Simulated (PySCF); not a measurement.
## How methods differ on the ionisation energy of Bk⁶⁸⁺

Bk⁶⁸⁺ [Ar] 3d10 4s1 (2S) → Bk⁶⁹⁺ [Ar] 3d10 (1S), as a difference of total energies. Calculation: PySCF 2.14, in an uncontracted even-tempered set (17 s from 12 bohr⁻², ratio 2.5; 14 p from 15 bohr⁻², ratio 2.5; 7 d from 27 bohr⁻², ratio 2.5; 4 f from 67 bohr⁻², ratio 2.7; 4 g from 100 bohr⁻², ratio 2.7); the spin-free X2C one-electron Hamiltonian (Gaussian nucleus). Correlated levels: outer shells: [Ne] frozen; virtual orbitals above 40 to 60 times the deepest correlated orbital energy dropped. The calculations carry no spin-orbit coupling.

| method | ionisation energy (eV) |
| --- | --- |
| UHF | 5353.7 |
| LDA | 5364.3 |
| PBE | 5366.9 |
| PBE0 | 5363.8 |
| r2SCAN | 5357.7 |
| B97-3 | 5360.8 |
| M06 | 5358.7 |
| MP2 (outer shells) | 5355.4 |
| SCS-MP2 (outer shells) | 5355.0 |

Breit and QED terms and the two-electron picture change are absent.

For comparison: 5360 ± 50 eV (theoretical estimate listed by NIST; NIST Atomic Spectra Database, ionization energies).
